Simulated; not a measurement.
The numbers below are computed, except where a source is named.
Bk II, 96 electrons, occupied as [Rn] 5f8.5 6d0.5 7s1 (fractional occupations, a model configuration). Level of theory: scalar-relativistic Kohn-Sham, BLYP, spin-polarised, spherical densities, finite nucleus; open shells are filled with parallel spins first (spin-orbit coupling, left out, can overturn this in heavy ions); Fermi nuclear charge, rms radius 5.82 fm (estimated from 0.836 A^(1/3) + 0.57 fm) (a radial shooting solver on a logarithmic mesh with Libxc functionals).

Normalised radial functions P(r) = r R(r), r in bohr:

r,6s down
0.002538,0.1262
0.003468,0.1378
0.004775,0.1412
0.006576,0.1294
0.009056,0.0942
0.01237,0.0314
0.01704,-0.0598
0.02346,-0.1565
0.03231,-0.2091
0.04415,-0.1550
0.06079,0.0331
0.08372,0.2496
0.1153,0.2528
0.1575,-0.0683
0.2169,-0.3956
0.2987,-0.1711
0.4114,0.4385
0.562,0.4937
0.7739,-0.2864
1.066,-0.9861
1.468,-0.9295
2.005,-0.4770
2.761,-0.1350
3.803,-0.0195
5.237,-0.0012
7.154,0.0000
9.853,0.0000

6s down: eigenvalue -60.574 eV, 5 radial nodes at r = 0.0139, 0.0581, 0.150, 0.327, 0.702 bohr, <r> = 1.33 bohr, 90 % of the charge inside 1.89 bohr.

Timing: the run behind this took 0.5 s of wall time on one thread (processor not recorded).
